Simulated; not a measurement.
A set of 12 reactions (redistribution), with CCSD(T)/CBS values in kJ/mol:

```csv
reaction,ΔE
`N[Si](N)(O)O[SiH3]` + `[CH3][GaH][SiH3]` → `N[Si](O)([SiH3])O[SiH3]` + `[CH3][GaH][NH2]`,40.7
`[SiH3][SiH2][GaH2]` + `CB(N)[SiH3]` → `C[B](N)[GaH2]` + `[SiH3][SiH2][SiH3]`,20.7
`CSBO` + `CB[SiH2]S` → `CBBO` + `CS[SiH2]S`,21.9
`[SiH3]S[AsH][SiH3]` + `C#CC[SiH3]` → `[SiH3]C[AsH][SiH3]` + `C#CS[SiH3]`,68.3
`[OH][Mg][Cl]` + `CO[SiH](C)N` → `[MgH][Cl]` + `CO[Si](C)(N)O`,1.2
`C[SiH2][SiH2]C=N` + `C#CBN` → `C#C[SiH2][SiH2]C` + `N=CBN`,1.4
`O[SiH](Cl)[SiH](Cl)Cl` + `CO[Si](S)(Cl)Cl` → `CO[Si@H](Cl)[Si@H](O)Cl` + `S[Si](Cl)(Cl)Cl`,12.0
`N[SiH](F)P` + `N[SiH2]S[SiH](N)Cl` → `N[Si@H](F)S[Si@@H](N)Cl` + `N[SiH2]P`,14.1
`CN([SiH2]O)[SiH2]O` + `C[Si@H](O)O[Si@@H](O)F` → `C[SiH](O)O[SiH2]O` + `CN([SiH2]O)[SiH](O)F`,3.6
`[NH2][GaH][BH][SiH3]` + `F[SiH3]` → `[SiH3][BH][GaH2]` + `N[SiH2]F`,-19.1
`[NH2][Al]([F])[Cl]` + `[F][Al]([Cl])[Cl]` → `[NH2][Al]([F])[F]` + `[Cl][Al]([Cl])[Cl]`,0.0
`B[SiH2][SiH2]O` + `COB(F)S` → `BOB(F)S` + `C[SiH2][SiH2]O`,-221.0
```

Calculated with an electronic-structure code (gas phase, PBE0-D4/def2-TZVP geometries, no zero-point term in ΔE). CCSD(T)/CBS is the MP2 limit (def2-TZVPP, def2-QZVPP) plus CCSD(T) − MP2 in def2-TZVPP, frozen cores. This one scheme is used for every species. Functionals use def2-TZVPP. B3LYP here is the variant with VWN-RPA as its local correlation; programs differ in this. For As, Ga, Mg outer-core shells are correlated without core-valence functions, which leaves a few kJ/mol of doubt a bond. Scalar relativity is left out up to krypton. Each species was taken in one conformer, which may not be the lowest.

Problem. Give the mean, mean absolute and largest difference (level minus CCSD(T)/CBS, kJ/mol) for: PBE-D4, r2SCAN-D4, PBE0-D4, B3LYP-D4, ωB97M-V, r2SCAN, B3LYP, HF/def2-TZVPP, SCS-MP2/def2-TZVPP, CCSD/def2-TZVPP, HF/def2-QZVPP, SCS-MP2/def2-QZVPP, HF/CBS(def2), CCSD/CBS(def2). (An estimate is asked.)

Solution. Computed: 
```
             level  mean  mean absolute  largest
            PBE-D4   0.8            4.2     14.2
         r2SCAN-D4   0.4            3.0     -8.2
           PBE0-D4   0.6            3.8    -10.4
          B3LYP-D4   0.0            2.6     -7.5
           ωB97M-V  -0.6            3.6    -11.6
            r2SCAN   0.4            3.0     -8.5
             B3LYP   0.3            2.9     -6.6
     HF/def2-TZVPP  -0.2            6.0     16.5
SCS-MP2/def2-TZVPP  -0.8            1.5     -4.9
   CCSD/def2-TZVPP  -0.2            2.4     -7.7
     HF/def2-QZVPP  -0.3            6.1     15.8
SCS-MP2/def2-QZVPP  -0.7            1.7     -5.7
      HF/CBS(def2)  -0.3            6.2     15.8
    CCSD/CBS(def2)   0.1            1.0      3.1
```

The largest T1 diagnostic in the set is 0.015, for `[NH2][GaH][BH][SiH3]` (customary mark 0.02).

CCSD(T)/CBS is a level of theory with its own doubt, and the functionals carry their triple-zeta basis error, so these figures describe this set and don't rank the functionals.

Wall-clock times of runs on species here (3 to 15 atoms): PBE-D4/def2-TZVPP single point (48 runs), 0.4 to 14 s each on 2 to 4 threads, plus one NVIDIA H100 GPU for 13 of the runs; r2SCAN-D4/def2-TZVPP single point (48 runs), 0.85 to 11 s each on 2 to 4 threads, plus one NVIDIA H100 GPU for 13 of the runs; B97M-V/def2-TZVPP single point (30 runs), 1.2 to 20 s each on 2 to 4 threads; MP2/def2-QZVPP single point (42 runs), 3.8 to 53 s each on 2 to 4 threads, plus one NVIDIA H100 GPU for 13 of the runs; PBE0-D4/def2-TZVP relaxation (48 runs), 1.7 s to 2.6 min each on 2 to 4 threads, plus one NVIDIA H100 GPU for 14 of the runs; PBE0-D4/def2-TZVP vibrational analysis (30 runs), 3.8 s to 5.3 min each on 2 to 4 threads. They ran on various AMD EPYC, Arm Neoverse and Intel Xeon processors (where recorded). Some hosts and some GPUs were shared, so the times are rough. The program was a development build.
